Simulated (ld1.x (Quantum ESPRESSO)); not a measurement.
**Pseudopotential generation for lithium: TM, PW91, scalar-relativistic.**

Input for ld1.x (Quantum ESPRESSO) 7.5:

```
&input
   title='Li', zed=3., rel=1, dft='PW91', iswitch=3,
   config='[He] 2s0.75 2p0.25 3d-2',
   nld=3, rlderiv=4.55, eminld=-6.0, emaxld=5.0, deld=0.02
 /
 &inputp
   pseudotype=2, tm=.true., lloc=2,
   nlcc=.false.,
   file_pseudopw='Li.UPF', file_wfcaegen='ae.wfc', file_wfcncgen='nc.wfc', file_beta='beta', file_chi='chi'
 /
3
1S  1  0   2.00   0.00  0.60  0.60  0.0
2P  2  1   0.25   0.00  4.20  4.20  0.0
3D  3  2  -2.00   0.35  3.60  3.60  0.0
 &test
   configts(1)='1s2 2s0.75 2p0.25'
 /
```

Command:

```bash
ld1.x < Li.in > Li.out
```

The program printed (shortened: banner, matrices, multipoles, cross overlaps and the repeated all-electron block are left out):

```
Program LD1 v.7.5
     --------------------------- All-electron run ----------------------------

     Li
     scalar relativistic calculation

     atomic number is  3.00
     dft =PW91   lsd =0 sic =0 latt =0  beta=0.20 tr2=1.0E-14
     Exchange-correlation= PW91
                           (   1   4   2   2   0   0   0)
     mesh =1017 r(mesh) =  99.62247 a.u. xmin = -7.00 dx = 0.01250
     1 Ry =  13.60569312 eV, c = 137.03599908

     n l     nl                  e(Ry)          e(Ha)          e(eV)
     1 0     1S 1( 2.00)        -3.8540        -1.9270       -52.4364
     2 0     2S 1( 0.75)        -0.2226        -0.1113        -3.0281
     2 1     2P 1( 0.25)        -0.0913        -0.0457        -1.2425

     final scf error:  5.9E-15 reached in  20 iterations

     Etot =     -14.897568 Ry,      -7.448784 Ha,    -202.691745 eV

     Ekin =      14.800153 Ry,       7.400077 Ha,     201.366346 eV
     Encl =     -34.108675 Ry,     -17.054337 Ha,    -464.072162 eV
     Eh   =       7.995856 Ry,       3.997928 Ha,     108.789169 eV
     Exc  =      -3.584904 Ry,      -1.792452 Ha,     -48.775098 eV

     normalization and overlap integrals

     s(1S/1S) =  1.000000  <r> =   0.5808  <r2> =    0.4637  r(max) =   0.3593
     s(2S/2S) =  1.000000  <r> =   3.8961  <r2> =   18.1224  r(max) =   3.1233
     s(2P/2P) =  1.000000  <r> =   5.0863  <r2> =   32.2058  r(max) =   3.8628

     ------------------------ End of All-electron run ------------------------

     --------------------- Generating NC pseudopotential ---------------------

      Generating local pot.: lloc=2, matching radius rcloc =   3.6000

      Wfc   1S  rcut= 0.607  Using Troullier-Martins method

      Wfc   2P  rcut= 4.164  Using Troullier-Martins method

       Warning: n=1, l=0 expected 0 nodes, found 1
       Setting wfc to zero for this iteration
       (This warning will only be printed once per wavefunction)

     ------------------- End of pseudopotential generation -------------------

     Computing logarithmic derivative in   4.57294
     Computing logarithmic derivative in   4.57294
     Computing the partial wave expansion
     R is outside the sphere for l=    0 j= 0.00
     R is outside the sphere for l=    1 j= 0.00
       no projector for channel:   2

     ---------------------- Testing the pseudopotential ----------------------

     Li
     scalar relativistic calculation

     atomic number is  3.00   valence charge is  3.00
     dft =PW91   lsd =0 sic =0 latt =0  beta=0.20 tr2=1.0E-14
     mesh =1017 r(mesh) =  99.62247 xmin = -7.00 dx = 0.01250

     n l     nl             e AE (Ry)        e PS (Ry)    De AE-PS (Ry)
     1 0     1S   1( 2.00)       -3.85400       -3.85407        0.00007
     2 0     2S   1( 0.75)       -0.22256       -0.21073       -0.01183  !
     2 1     2P   1( 0.25)       -0.09132       -0.09132        0.00000

     eps = 6.4E-15  iter = 19

     Etot =     -14.897568 Ry,      -7.448784 Ha,    -202.691745 eV
     Etotps =   -14.771490 Ry,      -7.385745 Ha,    -200.976358 eV

     Ekin =      13.676825 Ry,       6.838413 Ha,     186.082689 eV
     Encl =     -14.156859 Ry,      -7.078430 Ha,    -192.613884 eV
     Ehrt =       7.867023 Ry,       3.933512 Ha,     107.036306 eV
     Ecxc =      -3.523332 Ry,      -1.761666 Ha,     -47.937377 eV
     Epseu=     -18.635147 Ry,      -9.317574 Ha,    -253.544093 eV

     ---------------------- End of pseudopotential test ----------------------
```

Generation and configuration tests took about 0.62 s on one core of a shared server CPU.

Transferability test of the new file with ld1.x, input:

```
&input
   title='Li', zed=3., rel=1, dft='PW91', iswitch=2,
   config='[He] 2s0.75 2p0.25 3d-2'
 /
 &test
   file_pseudo='Li.UPF', nconf=6,
   configts(1)='1s2 2s0.75 2p0.25',
   configts(2)='1s2 2s1 2p0',
   configts(3)='1s2 2s0 2p0',
   configts(4)='1s2 2s0.5 2p0',
   configts(5)='1s1 2s1 2p0',
   configts(6)='1s2 2s0 2p1'
 /
```

```bash
ld1.x < Li.test.in > Li.test.out
```

Pseudopotential blocks of its output, shortened (energy terms left out; the distinct warnings before each block abridged to one line each):

```
     Warning: n=1, l=0 expected 0 nodes, found 1
     ---------------------- Testing the pseudopotential ----------------------

     n l     nl             e AE (Ry)        e PS (Ry)    De AE-PS (Ry)
     1 0     1S   1( 2.00)       -3.85400       -3.85407        0.00007
     2 0     2S   1( 0.75)       -0.22256       -0.21073       -0.01183  !
     2 1     2P   1( 0.25)       -0.09132       -0.09132        0.00000

     eps = 6.9E-15  iter = 20

     Etot =     -14.897568 Ry,      -7.448784 Ha,    -202.691742 eV
     Etotps =   -14.771490 Ry,      -7.385745 Ha,    -200.976357 eV

     ---------------------- End of pseudopotential test ----------------------

          ---------------------- Testing the pseudopotential ----------------------

     n l     nl             e AE (Ry)        e PS (Ry)    De AE-PS (Ry)
     1 0     1S   1( 2.00)       -3.82479       -3.83051        0.00572  !
     2 0     2S   1( 1.00)       -0.21230       -0.20237       -0.00993  !
     2 1     2P   1( 0.00)       -0.08168       -0.08327        0.00159

     eps = 5.5E-15  iter = 20

     Etot =     -14.930285 Ry,      -7.465142 Ha,    -203.136870 eV
     Etotps =   -14.801294 Ry,      -7.400647 Ha,    -201.381862 eV
     dEtot_ae =      -0.032716 Ry
     dEtot_ps =      -0.029804 Ry,   Delta E=      -0.002912 Ry

     ---------------------- End of pseudopotential test ----------------------

          ---------------------- Testing the pseudopotential ----------------------

     n l     nl             e AE (Ry)        e PS (Ry)    De AE-PS (Ry)
     1 0     1S   1( 2.00)       -4.45420       -4.42660       -0.02760  !
     2 0     2S   1( 0.00)       -0.49231       -0.45573       -0.03658  !
     2 1     2P   1( 0.00)       -0.34343       -0.32865       -0.01478  !

     eps = 4.6E-15  iter =  8

     Etot =     -14.537265 Ry,      -7.268633 Ha,    -197.789570 eV
     Etotps =   -14.426757 Ry,      -7.213378 Ha,    -196.286023 eV
     dEtot_ae =       0.360303 Ry
     dEtot_ps =       0.344733 Ry,   Delta E=       0.015570 Ry

     ---------------------- End of pseudopotential test ----------------------

          ---------------------- Testing the pseudopotential ----------------------

     n l     nl             e AE (Ry)        e PS (Ry)    De AE-PS (Ry)
     1 0     1S   1( 2.00)       -4.11183       -4.10470       -0.00712  !
     2 0     2S   1( 0.50)       -0.39345       -0.37628       -0.01717  !
     2 1     2P   1( 0.00)       -0.24697       -0.24521       -0.00176

     eps = 9.5E-15  iter = 13

     Etot =     -14.779255 Ry,      -7.389628 Ha,    -201.082011 eV
     Etotps =   -14.656944 Ry,      -7.328472 Ha,    -199.417879 eV
     dEtot_ae =       0.118313 Ry
     dEtot_ps =       0.114546 Ry,   Delta E=       0.003767 Ry

     ---------------------- End of pseudopotential test ----------------------

          ---------------------- Testing the pseudopotential ----------------------

     n l     nl             e AE (Ry)        e PS (Ry)    De AE-PS (Ry)
     1 0     1S   1( 1.00)       -6.33267       -6.39277        0.06011  !
     2 0     2S   1( 1.00)       -0.91317       -0.85611       -0.05706  !
     2 1     2P   1( 0.00)       -0.74440       -0.71034       -0.03407  !

     eps = 5.4E-15  iter = 14

     Etot =      -9.888621 Ry,      -4.944311 Ha,    -134.541543 eV
     Etotps =    -9.721300 Ry,      -4.860650 Ha,    -132.265021 eV
     dEtot_ae =       5.008947 Ry
     dEtot_ps =       5.050190 Ry,   Delta E=      -0.041243 Ry

     ---------------------- End of pseudopotential test ----------------------

          ---------------------- Testing the pseudopotential ----------------------

     n l     nl             e AE (Ry)        e PS (Ry)    De AE-PS (Ry)
     1 0     1S   1( 2.00)       -3.93571       -3.92132       -0.01439  !
     2 0     2S   1( 0.00)       -0.24705       -0.23114       -0.01592  !
     2 1     2P   1( 1.00)       -0.11578       -0.11220       -0.00358

     eps = 8.3E-15  iter = 14

     Etot =     -14.798891 Ry,      -7.399446 Ha,    -201.349173 eV
     Etotps =   -14.681910 Ry,      -7.340955 Ha,    -199.757568 eV
     dEtot_ae =       0.098677 Ry
     dEtot_ps =       0.089579 Ry,   Delta E=       0.009098 Ry

     ---------------------- End of pseudopotential test ----------------------
```
